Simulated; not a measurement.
An input meant for `CCC(CC(C)C(=O)OC)C(=O)OC` (charge 0, singlet).

```yaml
crystal:
  periodic: [false, false, false]
  atoms:
    - {symbol: C, position_ang: [-0.814184, -2.049717, 1.052137]}
    - {symbol: C, position_ang: [-1.029755, -1.644070, -0.407636]}
    - {symbol: C, position_ang: [-1.024036, -0.112798, -0.663229]}
    - {symbol: C, position_ang: [0.238271, 0.602977, -0.159805]}
    - {symbol: C, position_ang: [1.566927, 0.049649, -0.722849]}
    - {symbol: C, position_ang: [1.731068, 0.267079, -2.226997]}
    - {symbol: C, position_ang: [2.721509, 0.682047, 0.042815]}
    - {symbol: O, position_ang: [3.512376, 1.496383, -0.393305]}
    - {symbol: O, position_ang: [2.753667, 0.225889, 1.324383]}
    - {symbol: C, position_ang: [3.768143, 0.797367, 2.156720]}
    - {symbol: C, position_ang: [-2.253257, 0.498856, -0.005563]}
    - {symbol: O, position_ang: [-2.281042, 1.063724, 1.072615]}
    - {symbol: O, position_ang: [-3.361393, 0.294415, -0.765071]}
    - {symbol: C, position_ang: [-4.587557, 0.767285, -0.195175]}
    - {symbol: H, position_ang: [-1.562018, -1.580831, 1.723444]}
    - {symbol: H, position_ang: [0.187558, -1.750759, 1.422100]}
    - {symbol: H, position_ang: [-0.896313, -3.148639, 1.169697]}
    - {symbol: H, position_ang: [-0.249537, -2.107821, -1.048835]}
    - {symbol: H, position_ang: [-1.996386, -2.044936, -0.778199]}
    - {symbol: H, position_ang: [-1.146334, 0.036350, -1.756365]}
    - {symbol: H, position_ang: [0.166665, 1.682802, -0.411009]}
    - {symbol: H, position_ang: [0.252736, 0.552855, 0.946332]}
    - {symbol: H, position_ang: [1.612807, -1.036317, -0.490157]}
    - {symbol: H, position_ang: [2.691429, -0.147818, -2.590040]}
    - {symbol: H, position_ang: [1.729813, 1.349359, -2.465753]}
    - {symbol: H, position_ang: [0.912335, -0.218037, -2.794083]}
    - {symbol: H, position_ang: [3.693500, 0.281059, 3.130183]}
    - {symbol: H, position_ang: [4.773965, 0.649983, 1.714089]}
    - {symbol: H, position_ang: [3.605750, 1.886879, 2.287210]}
    - {symbol: H, position_ang: [-5.376996, 0.547371, -0.935909]}
    - {symbol: H, position_ang: [-4.536498, 1.856654, 0.004720]}
    - {symbol: H, position_ang: [-4.803196, 0.252761, 0.763537]}
basis:
  gaussian: {orbitals: def2-mTZVP}
hamiltonian: {xc: {name: TPSS}, dispersion: d4}
scf: {omitted_lower_state_checks: [starts]}
```

```sh
$ dft run in.yaml --threads 6 --pin off --events-out ev --progress --plain --max-ram 7833MiB
```

(1) Predict how the program answers.

## Answers

(1) The input was rejected before any iteration. The method's name isn't one that the program takes here.
```
Error: YAML parse error: error: line 38 column 19: hamiltonian.xc: no functional is named "TPSS"; the names, which are not case-sensitive, are SVWN5, SPW92, PBE, PBE0, PBEsol, revPBE, revPBE0, RPBE, rPW86-PBE, HSE06, wPBEh, LC-wPBE, HISS, HF, BLYP, B3LYP, B3LYP5, BHLYP, CAM-B3LYP, r2SCAN, r2SCANh, r2SCAN0, r2SCAN50, B97, wB97, wB97X, wB97X-V, B97M-V, wB97M-V, B2PLYP, B2GP-PLYP, PBE0-DH, PBE-QIDH
36 | basis:
37 |   gaussian: {orbitals: def2-mTZVP}
38 | hamiltonian: {xc: {name: TPSS}, dispersion: d4}
39 | scf: {omitted_lower_state_checks: [starts]}
```

Run time: the run behind this (32 atoms in its input) lasted 0.05 s of wall time on 6 threads of Intel Xeon at 2.5 GHz. The host was shared, and the program was a development build.
